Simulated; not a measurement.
Values are calculated unless marked as measured or tabulated.
Th4+, configuration [Xe] 4f14 5d10 6p6 7s2 (not the ground configuration).

Code: a radial shooting solver on a logarithmic mesh with Libxc functionals. Model: scalar-relativistic Kohn-Sham, XLYP, spin-polarised, spherical densities, finite nucleus; Fermi nuclear charge, rms radius 5.7848 fm.

Energy parts (Ry):
part                        energy
total                  -52859.5816
kinetic                 61548.5077
electron-nucleus      -132949.6476
Hartree                 19449.6752
exchange-correlation     -908.1169

Orbitals (lengths in bohr, moments of r in powers of bohr; r(max) is where P^2 peaks):
[
 {"orbital": "1s", "occ.": "2", "eigenvalue (Ry)": "-8082.872", "<r^4>": "2.201e-07", "<1/r>": "117.9", "r(max)": "0.008453"},
 {"orbital": "2s", "occ.": "2", "eigenvalue (Ry)": "-1501.876", "<r^4>": "0.00003047", "<1/r>": "27.78", "r(max)": "0.04996"},
 {"orbital": "2p", "occ.": "6", "eigenvalue (Ry)": "-1258.356", "<r^4>": "0.00002713", "<1/r>": "23.49", "r(max)": "0.04242"},
 {"orbital": "3s", "occ.": "2", "eigenvalue (Ry)": "-379.0200", "<r^4>": "0.001077", "<1/r>": "10.26", "r(max)": "0.1412"},
 {"orbital": "3p", "occ.": "6", "eigenvalue (Ry)": "-310.9862", "<r^4>": "0.001264", "<1/r>": "9.045", "r(max)": "0.1434"},
 {"orbital": "3d", "occ.": "10", "eigenvalue (Ry)": "-249.7304", "<r^4>": "0.0009738", "<1/r>": "8.414", "r(max)": "0.1171"},
 {"orbital": "4s", "occ.": "2", "eigenvalue (Ry)": "-97.84469", "<r^4>": "0.02207", "<1/r>": "4.469", "r(max)": "0.3149"},
 {"orbital": "4p", "occ.": "6", "eigenvalue (Ry)": "-75.58538", "<r^4>": "0.03037", "<1/r>": "3.954", "r(max)": "0.3355"},
 {"orbital": "4d", "occ.": "10", "eigenvalue (Ry)": "-52.43284", "<r^4>": "0.03858", "<1/r>": "3.571", "r(max)": "0.3390"},
 {"orbital": "4f", "occ.": "14", "eigenvalue (Ry)": "-27.64510", "<r^4>": "0.04671", "<1/r>": "3.222", "r(max)": "0.2961"},
 {"orbital": "5s", "occ.": "2", "eigenvalue (Ry)": "-24.18302", "<r^4>": "0.4121", "<1/r>": "1.997", "r(max)": "0.6595"},
 {"orbital": "5p", "occ.": "6", "eigenvalue (Ry)": "-17.37775", "<r^4>": "0.6737", "<1/r>": "1.729", "r(max)": "0.7318"},
 {"orbital": "5d", "occ.": "10", "eigenvalue (Ry)": "-10.01216", "<r^4>": "1.385", "<1/r>": "1.431", "r(max)": "0.8320"},
 {"orbital": "6p", "occ.": "6", "eigenvalue (Ry)": "-4.61836", "<r^4>": "16.14", "<1/r>": "0.7448", "r(max)": "1.616"},
 {"orbital": "7s", "occ.": "2", "eigenvalue (Ry)": "-2.42916", "<r^4>": "135.2", "<1/r>": "0.4303", "r(max)": "2.874"}
]

The highest occupied level is 7s at -33.050 eV. The density falls to 0.001 e/bohr^3 at r = 4.40 bohr.

Cost: the run behind this took 0.36 s of wall time on one thread (processor not recorded).
